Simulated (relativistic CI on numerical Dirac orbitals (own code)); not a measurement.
# Electric-dipole lines of Cf⁶⁶⁺

These numbers are calculated, not measured: Dirac-Coulomb-Breit CI, separate exchange-only KLI orbitals for each configuration, model QED (radiative potential, 1s self-energy scaled to tabulated hydrogen-like ionisation energies), unscaled Slater integrals (own radial code, finite nucleus).

Configurations in the expansion (outside the closed core [Ar] 3d10): 4s2 4p2, 4s2 4p 4d, 4s 4p3, 4s2 4d2, 4p4, 4s2 4p 4f, 4s 4p2 4d, 4s2 4f2, 4s 4p2 4f, 4p2 4d2, 4s2 4d 4f, 4s 4p 4d2, 4p3 4d, 4p2 4f2, 4s 4p 4d 4f, 4p3 4f. Levels of other configurations are missing.

| λ vac (Å) | Lower | Upper | A (s⁻¹) | log gf | S velocity/length |
| --- | --- | --- | --- | --- | --- |
| 17.290 | 4s2 4p 4d 3F°_2 [6] | 4s2 4d2 3F_2 [63] | 9.53e+12 | 0.33 | 1.00 |
| 17.544 | 4s 4p2 4d 3D_2 [11] | 4s 4p 4d2 3D°_2 [96] | 1.51e+13 | 0.54 | 0.96 |
| 17.557 | 4s2 4p2 3P_0 [1] | 4s2 4p 4d 3D°_1 [7] | 1.56e+13 | 0.33 | 1.02 |
| 17.604 | 4s2 4p2 3P_1 [2] | 4s2 4p 4d 3P°_1 [29] | 1.03e+13 | 0.16 | 1.01 |
| 17.625 | 4s 4p3 3D°_1 [5] | 4s 4p2 4d 3F_2 [52] | 8.66e+12 | 0.30 | 1.02 |
| 17.674 | 4s2 4p2 3P_1 [2] | 4s2 4p 4d 3D°_2 [26] | 5.55e+12 | 0.11 | 1.02 |
| 17.698 | 4s2 4p 4f 3G_4 [25] | 4s2 4d 4f 3H°_5 [181] | 1.01e+13 | 0.72 | 1.05 |
| 17.698 | 4s 4p3 3P°_2 [4] | 4s 4p2 4d 3D_2 [48] | 1.17e+13 | 0.44 | 1.02 |
| 17.706 | 4s 4p3 3D°_1 [5] | 4s 4p2 4d 3D_1 [51] | 1.45e+13 | 0.31 | 1.01 |
| 17.781 | 4s 4p3 3P°_2 [4] | 4s 4p2 4d 3D_3 [46] | 7.38e+12 | 0.39 | 1.02 |
| 17.789 | 4s2 4p2 1D_2 [3] | 4s2 4p 4d 3F°_3 [27] | 9.15e+12 | 0.48 | 1.02 |
| 17.834 | 4s2 4p2 1D_2 [3] | 4s2 4p 4d 3D°_2 [26] | 8.41e+12 | 0.30 | 1.01 |
| 17.851 | 4s2 4p 4f 3G_3 [17] | 4s2 4d 4f 3H°_4 [161] | 1.11e+13 | 0.68 | 1.04 |
| 17.974 | 4s2 4p 4d 3F°_3 [9] | 4s2 4d2 1G_4 [75] | 7.55e+12 | 0.52 | 1.02 |
| 18.062 | 4s2 4p 4d 3D°_1 [7] | 4s2 4d2 3F_2 [63] | 1.19e+13 | 0.46 | 1.02 |
| 19.737 | 4s2 4p 4d 3F°_2 [6] | 4s 4p2 4d 3G_3 [50] | 6.01e+12 | 0.39 | 1.02 |
| 19.862 | 4s2 4p2 1D_2 [3] | 4s 4p3 1D°_2 [22] | 7.47e+12 | 0.34 | 1.00 |
| 19.976 | 4s2 4p 4d 3D°_1 [7] | 4s 4p2 4d 3F_2 [52] | 7.93e+12 | 0.38 | 1.02 |
| 20.211 | 4s2 4p 4d 3P°_2 [8] | 4s 4p2 4d 3D_3 [62] | 6.47e+12 | 0.44 | 1.02 |
| 35.166 | 4s2 4p2 3P_2 [12] | 4s2 4p 4d 3D°_3 [35] | 2.28e+12 | 0.47 | 1.01 |

Terms are leading LS components. Brackets give the number of a level in order of energy, since labels repeat. The list gives strong lines, with weight on those to low levels, among the lowest 200 of 878 levels, so that lines to higher ones, which can be the strongest, are missing. Levels whose partners in the same complex of configurations lie outside the list can be far off, and so can their lines. Rates are taken at the computed energies, electric ones in the length gauge. A velocity-to-length ratio far from 1 marks an uncertain rate.

At this charge energies of transitions that change n are usually good to better than 1 %, and those within a shell (Δn = 0) to a few per cent.

**Question.** From the table, what is the radiative lifetime of 4s2 4d2 3F_2?

**Answer.** The listed rates from this level add up to about 2.14e+13 s⁻¹, 98 % of its decay; with all channels τ = 4.59e-14 s.

LS names give the leading component of a level, which can be under half, so a name can repeat, a term be missing and a line seem to break the LS rules.

The calculation behind this took 1.4 s of wall time on one thread (processor not recorded).
